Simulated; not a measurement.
Results of a calculation; reference values are marked as such.
Isoelectronic series with 71 electrons, each ion in its NIST ground configuration. Level of theory: scalar-relativistic Kohn-Sham, r2SCAN, spin-polarised, spherical densities, finite nucleus; open shells are filled with parallel spins first (spin-orbit coupling, left out, can overturn this in heavy ions); meta-GGA in the generalised Kohn-Sham scheme; Fermi nuclear charge, rms radius of each element as measured or else 0.836 A^(1/3) + 0.57 fm (a radial shooting solver on a logarithmic mesh with Libxc functionals). Total energies (hartree) and mean radii <r> (bohr) (* marks an orbital that is empty in some or all of the ions):

| ion | configuration | E (hartree) | 5d down* | 5d up | 4f down | 4f up |
|---|---|---|---|---|---|---|
| Lu | [Xe] 4f14 5d1 6s2 | -14562.9975 | 2.933 | 2.850 | 0.7206 | 0.7248 |
| Au8+ | [Xe] 4f14 5d3 | -18993.0005 | 1.220 | 1.228 | 0.4930 | 0.4949 |
| Fr16+ | [Xe] 4f14 5d3 | -24167.6307 | 0.8941 | 0.8979 | 0.3914 | 0.3921 |
| Am24+ | [Xe] 4f14 5d3 | -30153.8263 | 0.7193 | 0.7213 | 0.3280 | 0.3283 |
| Lr32+ | [Xe] 4f14 5d3 | -37049.3114 | 0.6052 | 0.6065 | 0.2834 | 0.2836 |

Run times: 5 timed runs behind this needed 0.29 to 0.41 s of wall time each (median 0.32 s), on one thread (processor not recorded).
